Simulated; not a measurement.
Reactions of CH₉NSiSn, SMILES `[CH3][SnH2][SiH2]N`.

Isolated molecules relaxed with PBE0-D4/def2-TZVP; ΔE leaves out vibrations. CCSD(T)/CBS adds triple-zeta CCSD(T) − MP2 to the extrapolated MP2 energy (def2 sets, frozen cores). This one scheme is used for every species. Elements past krypton have def2 core potentials. For Br, Ga, Ge, In, Sn outer-core shells are correlated without core-valence functions, which leaves a few kJ/mol of doubt a bond. Scalar relativity is left out up to krypton. One conformer a species, not always the lowest. Close contacts that the SMILES don't draw, and that count in the energies: In···N 2.39 Å in `N[SiH2][NH][InH2]`.

Order these by ΔE at CCSD(T)/CBS, lowest first. (Best estimate.)
A. `[CH3][SnH2][SiH2]N` + GeH₄ → `N[SiH2][GeH3]` + `[CH3][SnH3]`
B. `[CH3][SnH2][SiH2]N` + `[NH2][InH2]` → `N[SiH2][NH][InH2]` + `[CH3][SnH3]`
C. `[CH3][SnH2][SiH2]N` + ethanol → `CC[O][SnH2][CH3]` + `N[SiH3]`
D. `[CH3][SnH2][SiH2]N` + `C[SiH2]B(F)S` → `[CH3][SnH2][SiH2]S` + `C[SiH2]B(N)F`
E. `[CH3][SnH2][SiH2]N` + `[F][Ga]([SiH3])[Cl]` → `N[SiH2][Ga]([F])[SiH3]` + `[CH3][SnH2][Cl]`
F. `[CH3][SnH2][SiH2]N` + `N[SiH](S)Cl` → `N[SiH2]S[SiH](N)Cl` + `[CH3][SnH3]`
G. `[CH3][SnH2][SiH2]N` + `C[SiH](Cl)Br` → `[CH3][SnH2][SiH2]Cl` + `C[SiH](N)Br`

B (-82.9 kJ/mol), D (-72.1 kJ/mol), F (-58.9 kJ/mol), G (-19.5 kJ/mol), C (-7.2 kJ/mol), A (+8.4 kJ/mol), E (+37.4 kJ/mol).

Largest T1 diagnostic: 0.016, for `[NH2][InH2]`.

Wall-clock times of runs on species here (5 to 15 atoms): PBE0-D4/def2-TZVP relaxation (20 runs), 2.5 to 67 s each on 2 to 4 threads, plus one NVIDIA H100 GPU for 3 of the runs; PBE0-D4/def2-TZVP vibrational analysis (14 runs), 15 s to 4.5 min each on 2 to 4 threads. They ran on various AMD EPYC, Arm Neoverse and Intel Xeon processors (where recorded). Some hosts and some GPUs were shared, and the program was a development build.
